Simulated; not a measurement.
Results of a calculation; reference values are marked as such.
Species: No+. Configuration: [Rn] 5f14 7s(up 0.75, down 0.25) (fractional occupations, a model configuration).

Code: a radial shooting solver on a logarithmic mesh with Libxc functionals. Model: non-relativistic Kohn-Sham, PBEsol, spin-polarised, spherical densities, point nucleus; relativity is left out, which matters for an element this heavy.

Energy parts (hartree):
| part | energy |
|---|---|
| total | -32788.4987 |
| kinetic | 32782.0080 |
| electron-nucleus | -77822.8222 |
| Hartree | 12763.1187 |
| exchange-correlation | -510.8033 |

Orbitals (lengths in bohr, moments of r in powers of bohr; <r^-3> diverges for s and p1/2):
orbital,occ.,eigenvalue (hartree),<r^-3>
1s up,1,-4572.916,-
1s down,1,-4572.916,-
2s up,1,-809.7448,-
2s down,1,-809.7448,-
2p up,3,-786.2508,38830
2p down,3,-786.2507,38830
3s up,1,-210.8333,-
3s down,1,-210.8332,-
3p up,3,-199.0559,8990
3p down,3,-199.0559,8990
3d up,5,-177.0251,1656
3d down,5,-177.0250,1656
4s up,1,-55.86982,-
4s down,1,-55.86975,-
4p up,3,-50.22864,2442
4p down,3,-50.22857,2442
4d up,5,-39.64867,419.0
4d down,5,-39.64860,419.0
4f up,7,-24.81997,114.3
4f down,7,-24.81991,114.3
5s up,1,-12.22638,-
5s down,1,-12.22628,-
5p up,3,-9.89827,632.8
5p down,3,-9.89816,632.8
5d up,5,-5.74656,92.96
5d down,5,-5.74640,92.96
5f up,7,-0.80193,14.69
5f down,7,-0.80148,14.70
6s up,1,-1.70963,-
6s down,1,-1.70858,-
6p up,3,-1.08878,84.65
6p down,3,-1.08690,84.93
7s up,0.75,-0.29953,-
7s down,0.25,-0.28394,-

The highest occupied level is 7s down at -7.727 eV. Spin moment in Bohr magnetons: 0.5. The density falls to 0.001 e/bohr^3 at r = 4.58 bohr. The spin density at the nucleus is 5.677 e/bohr^3 (1s 0.011, 2s 0.003, 3s 0.002, 4s -0.001, 5s 0.000, 6s -0.116, 7s 5.779). The electron density at the nucleus is 7.682e+05 e/bohr^3. Virial ratio -V/T = 2.00020.

Time and hardware: the run behind this needed 0.27 s on one thread (processor not recorded).
